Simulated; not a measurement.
Reactions of `[SiH3]CO[SiH3]`.

Program: an electronic-structure code. Geometries: PBE0-D4/def2-TZVP. ΔE: electronic, gas phase. CBS: MP2 limit from def2 TZ/QZ plus the TZ coupled-cluster correction, frozen cores. This one scheme is used for every species, atoms too. For atomizations the MP2-based limit and the directly extrapolated one differ by several kJ/mol either way, and by 10 to 25 for some Ge, Se and Sn compounds, so smaller differences from it don't rank the levels. Functionals use def2-TZVPP. B3LYP here is the variant with VWN-RPA as its local correlation; programs differ in this. No spin–orbit coupling; open shells (•) take unrestricted orbitals. Spin–orbit coupling would lower the free atoms: a little for C, O, Si. Elements past krypton have def2 core potentials. Bonds to As, Cd, Ga, Sb are less sure, by a few kJ/mol each and by 10 to 20 or more in all where they break to atoms, as the def2 sets lack core-valence functions. Scalar relativity is left out up to krypton. One conformer a species, not always the lowest.

```csv
reaction,CCSD(T)/CBS(def2) (kJ/mol)
`[SiH3]CO[SiH3]` + `O[AsH2]` → `O[AsH][SiH3]` + `CO[SiH3]`,?
`[SiH3]CO[SiH3]` + CH₃SH → `CS[SiH3]` + `CO[SiH3]`,?
`[SiH3]CO[SiH3]` → `CO[SiH2][SiH3]`,-14
`[SiH3]CO[SiH3]` + `[OH][Cd][F]` → `[F][Cd][O][SiH3]` + `CO[SiH3]`,?
`[SiH3]CO[SiH3]` → C• + 8 H• + O• + 2 Si•,3983
`[SiH3]CO[SiH3]` → `CO[SiH3]` + `[SiH2]`,218
`[SiH3]CO[SiH3]` + `[CH3][GaH][SH]` → `[SiH3][CH2][GaH][SH]` + `CO[SiH3]`,-27
`[SiH3]CO[SiH3]` + `C[O][Sb]([SiH3])[Cl]` → `[SiH3]CO[SiH2]Cl` + `C[O][SbH][SiH3]`,-20
`[SiH3]CO[SiH3]` + `BO` → `BOCO[SiH3]` + SiH₄,32
`[SiH3]CO[SiH3]` → `[CH2]` (triplet) + disiloxane,258
```

Question: Fill in the missing values. (Best estimate.)

Answer: the program gave: `[SiH3]CO[SiH3]` + `O[AsH2]` → `O[AsH][SiH3]` + `CO[SiH3]`: -40.6 kJ/mol; `[SiH3]CO[SiH3]` + CH₃SH → `CS[SiH3]` + `CO[SiH3]`: -73.1 kJ/mol; `[SiH3]CO[SiH3]` + `[OH][Cd][F]` → `[F][Cd][O][SiH3]` + `CO[SiH3]`: -120.9 kJ/mol.

Largest T1 diagnostic: 0.017, for `[OH][Cd][F]`.

Wall-clock times of runs on species here (3 to 12 atoms): PBE0-D4/def2-TZVPP single point (20 runs), 0.25 to 5.5 s each; PBE0-D4/def2-TZVP relaxation (20 runs), 1.3 s to 3.7 min each; PBE0-D4/def2-TZVP vibrational analysis (18 runs), 0.9 s to 3.2 min each; CCSD(T)/def2-TZVPP single point (20 runs), 0.35 s to 5.1 min each. They ran on 2 to 4 threads of various AMD EPYC, Arm Neoverse and Intel Xeon processors (where recorded). Some hosts were shared, and the program was a development build.
